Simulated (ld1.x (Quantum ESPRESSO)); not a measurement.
# PBE RRKJ dataset for Fr, fully relativistic all-electron reference.

```json
{
 "Element": "Fr",
 "Generator": "ld1.x (Quantum ESPRESSO) 7.5",
 "Type": "norm-conserving RRKJ (Kleinman–Bylander form)",
 "Functional": "PBE",
 "Relativity": "fully relativistic",
 "Frozen core": "[Rn]",
 "Valence charge": "1",
 "Reference configuration": "6d0 7s0.5 7p0 (charge +0.5)",
 "Partial waves": "7p (bound, empty): rc 3.85 bohr; 6d (bound, empty): rc 4.20 bohr; 7s (bound): rc 3.70 bohr",
 "Local potential": "the s channel",
 "Core correction": "none",
 "rho0": "0.001"
}
```

Open shells are filled in proportion to 2j + 1 (rel_dist='average').

All-electron outer shells of the reference configuration (PBE, scalar-relativistic, ld1.x):

```tsv
shell	level (eV)	outermost node (bohr)	outermost maximum (bohr)
6p	-14.66	1.01	1.93
7s	-4.01	2.11	4.36
7p	-2.01	2.76	6.26
6d	-1.99	1.28	3.61
```

Task: Does the generator finish with these settings?

Result: No. ld1.x (Quantum ESPRESSO) 7.5 stopped with "compute_chi: n is too large": the Bessel-function wave could not be built (negative determinant in compute_phi), and the routine for χ then failed on it.

Timing: the run behind this lasted 0.22 s of wall time on one thread (processor not recorded).
